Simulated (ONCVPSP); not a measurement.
## Scattering properties, ONCV potential for Fr (Z = 87)

```
Element                 : Fr (Z = 87)
Generator               : ONCVPSP 4.0.1
Type                    : optimised norm-conserving Vanderbilt (ONCV)
Functional              : PBE
Relativity              : fully relativistic
Frozen core             : [Xe] 4f14 5d10
Valence charge          : 9
Reference configuration : 6s2 6p6 7s1
Partial waves           : 6s+7s: rc 2.80 bohr, ncon 4, nbas 7, qcut 5.2 1/bohr, 2 projectors; 6p: rc 2.95 bohr, ncon 3, nbas 6, qcut 7.7 1/bohr, 2 projectors, debl 1.7 Ha; d scattering state at 0.04 Ha: rc 2.90 bohr, ncon 4, nbas 7, qcut 3.9 1/bohr, 2 projectors, debl 3.8 Ha
Local potential         : polynomial inside 1.95 bohr (lpopt 5, dvloc0 4 Ha)
Core correction         : Teter function, fcfact 2.75, rcfact 1.3
```

Open shells are filled in proportion to 2j + 1.

The phase is arctan(r·R′/R) of the radial function R(r), unwrapped; energies in Ha, scanned from -3 to 5 Ha. A pole is an energy at which the radial function vanishes at the test radius. The pseudo phase is shifted by a multiple of π to meet the all-electron one at the reference energy, and phase errors are pseudo minus all-electron; the curves can meet again beyond the range given. Levels narrower than the energy grid can be missing from the lists of poles. n/a: not evaluated, since a narrow level or a reset projector energy made the automatic matching unsafe.

Task: For each channel, where are the poles, and over which energies does the pseudopotential scatter like the atom?

Result:

| channel | radius (bohr) | reference energy (Ha) | poles, all-electron | poles, pseudo | unbroken range about the reference energy with phases within 0.05 rad | phase error 1 Ha above the reference energy (rad) |
| --- | --- | --- | --- | --- | --- | --- |
| s | 2.85 | -0.08 | -0.88, 2.43 | -0.88, 2.37 | below 3.4 | -0.003 |
| p3/2 | 3.00 | -0.40 | -0.07, 3.01 | -0.07, 2.99 | below 4.2 | -0.000 |
| p1/2 | 3.00 | -0.57 | -0.36, 2.56 | -0.36, 2.54 | below 3.7 | -0.001 |
| d5/2 | 2.95 | 0.04 | 1.03, 4.51 | 1.01, 4.47 | n/a | n/a |
| d3/2 | 2.95 | 0.04 | 0.96, 4.38 | 0.94, 4.36 | n/a | n/a |

Phases in the s channel:

| E (Ha) | all-electron | pseudo |
| --- | --- | --- |
| -2.98 | 1.376 | 1.376 |
| -2.76 | 1.363 | 1.363 |
| -2.54 | 1.347 | 1.347 |
| -2.32 | 1.326 | 1.326 |
| -2.10 | 1.297 | 1.297 |
| -1.88 | 1.254 | 1.254 |
| -1.66 | 1.179 | 1.178 |
| -1.44 | 0.988 | 0.988 |
| -1.22 | -0.130 | -0.130 |
| -1.00 | -1.420 | -1.420 |
| -0.78 | -1.646 | -1.646 |
| -0.56 | -1.756 | -1.756 |
| -0.34 | -1.853 | -1.853 |
| -0.12 | -1.977 | -1.977 |
| 0.10 | -2.188 | -2.188 |
| 0.32 | -2.651 | -2.652 |
| 0.54 | -3.506 | -3.508 |
| 0.76 | -4.091 | -4.094 |
| 0.98 | -4.344 | -4.346 |
| 1.20 | -4.471 | -4.474 |
| 1.42 | -4.548 | -4.551 |
| 1.64 | -4.600 | -4.604 |
| 1.86 | -4.639 | -4.643 |
| 2.08 | -4.671 | -4.675 |
| 2.30 | -4.698 | -4.704 |
| 2.52 | -4.722 | -4.730 |
| 2.74 | -4.746 | -4.757 |
| 2.96 | -4.770 | -4.787 |
| 3.18 | -4.797 | -4.823 |
| 3.40 | -4.830 | -4.874 |
| 3.62 | -4.872 | -4.958 |
| 3.84 | -4.933 | -5.152 |
| 4.06 | -5.038 | -5.942 |
| 4.28 | -5.267 | -7.270 |
| 4.50 | -5.955 | -7.593 |
| 4.72 | -7.026 | -7.710 |
| 4.94 | -7.429 | -7.777 |

The ONCVPSP run behind this needed 5.7 s on one thread (processor not recorded).
